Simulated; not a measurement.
Two structures of CH8SSi2, singlet, reached by relaxing down either side of one saddle point (PBE0-D4/def2-TZVP). Energies are electronic, without zero-point energy. Basis: def2-TZVPP and def2-QZVPP; cores frozen in the correlated methods. Extrapolation: Hartree–Fock as exp(−7.88 √X), correlation as X^−2.97. First:

```xyz
12
angstrom
Si 0.0617 0.0725 -0.5985
C 0.6049 1.5513 0.4112
S 1.7284 -1.1348 -1.2138
H 2.2879 -0.1883 -1.9874
H -0.6722 0.5492 -1.8050
Si -1.3110 -1.3729 0.6286
H 1.1409 1.2323 1.3073
H -0.2624 2.1437 0.7155
H 1.2679 2.1937 -0.1734
H -2.4878 -0.6209 1.1459
H -0.5639 -1.9311 1.7884
H -1.7944 -2.4947 -0.2188
```

Second:

```csv
atom,x (Å),y (Å),z (Å)
Si1,-0.2464,-0.7768,-1.5100
C2,1.0597,1.6372,0.5204
S3,1.2574,-1.7003,-2.3350
H4,1.7101,1.0692,-0.1463
H5,-0.9383,0.3752,-2.1601
Si6,-1.1944,-1.4174,0.5357
H7,0.8829,1.0689,1.4335
H8,0.1095,1.8553,0.0295
H9,1.5461,2.5799,0.7707
H10,-1.9665,-0.2927,1.1269
H11,-0.1079,-1.8385,1.4536
H12,-2.1120,-2.5596,0.2813
```

Q: Which bonds change from the first to the second?

A: CH₈SSi₂ ([CH3][SiH]([SiH3])[SH]) → Si₂H₄S ([SiH3][SiH][S]) + CH₄; bonds formed: C2–H4; bonds broken: Si1–C2, S3–H4.

Q: Give the saddle point's structure and its height above each. (Judge from chemistry; the value comes from the calculation.)

A: The calculation gives: 2.421 eV above the first and 1.433 eV above the second (CCSD(T) at an estimated basis limit (MP2 extrapolated from triple and quadruple zeta, plus CCSD(T) − MP2 in triple zeta)).
Si1  (-0.018, -0.174, -0.983)
C2  (0.845, 1.311, 0.232)
S3  (1.693, -0.939, -1.768)
H4  (1.485, 0.465, -0.605)
H5  (-0.906, 0.685, -1.819)
Si6  (-1.231, -1.354, 0.639)
H7  (0.952, 0.941, 1.249)
H8  (-0.052, 1.928, 0.123)
H9  (1.680, 1.981, -0.008)
H10  (-2.281, -0.500, 1.261)
H11  (-0.290, -1.818, 1.691)
H12  (-1.875, -2.524, -0.013)
(Å)

T1 diagnostic: at most 0.017.

Labels in which every atom is bracketed show which atoms are joined, not bond orders.

For scale, one of the runs: CCSD(T)/def2-TZVPP, 269 basis functions, launched by `dft run in.yaml --threads 4 --pin off --events-out ev --progress --plain --max-ram 9574MiB`. Hardware: 4 CPU threads of an Arm Neoverse V2, shared host. Wall time 2 min; peak host memory 6.2 GiB.
